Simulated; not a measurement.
The numbers below are computed, except where a source is named.
All-electron atom: Po II in [Hg] 6p3. Level of theory: Dirac Kohn-Sham, PBE, spin-unpolarised, spherical densities, point nucleus; open shells fill j = l - 1/2 first (a radial shooting solver on a logarithmic mesh with Libxc functionals).

Radial electron density D(r) = 4 pi r^2 rho(r):

```
   r/bohr * D(r) (the largest magnitude, 158, reaches the edge; | marks zero)
0.0008115 |   *
0.0009448 |    *
   0.0011 |     *
  0.00128 |      *
 0.001491 |        *
 0.001749 |          *
 0.002036 |            *
 0.002371 |               *
  0.00276 |                  *
 0.003213 |                     *
  0.00374 |                        *
 0.004354 |                            *
 0.005069 |                                *
 0.005901 |                                   *
  0.00687 |                                      *
 0.007998 |                                         *
 0.009311 |                                          *
  0.01093 |                                          *
  0.01272 |                                         *
  0.01481 |                                        *
  0.01724 |                                      *
  0.02007 |                                     *
  0.02336 |                                      *
   0.0272 |                                        *
  0.03166 |                                             *
  0.03686 |                                                  *
  0.04291 |                                                     *
  0.04996 |                                                      *
  0.05816 |                                                   *
  0.06771 |                                               *
  0.07945 |                                           *
   0.0925 |                                           *
   0.1077 |                                               *
   0.1254 |                                                   *
   0.1459 |                                                  *
   0.1699 |                                           *
   0.1978 |                                   *
   0.2303 |                             *
   0.2681 |                              *
   0.3121 |                                  *
   0.3633 |                                  *
   0.4229 |                             *
   0.4923 |                    *
   0.5778 |             *
   0.6726 |          *
    0.783 |         *
   0.9116 |        *
    1.061 |      *
    1.235 |    *
    1.438 |  *
    1.674 | *
    1.949 | *
    2.269 |*
    2.642 |*
    3.075 *
    3.609 *
    4.201 *
    4.891 *
    5.694 *
    6.629 *
    7.717 *
    8.984 *
```

D(r) has 4 maxima, at r = 0.0103, 0.0480, 0.133, 0.338 bohr, and minima at 0.0206, 0.0847, 0.242 bohr, inside which lie 2.04, 10.97, 30.15 electrons.

Timing: the calculation behind this needed 0.21 s (wall time) on one thread (processor not recorded).
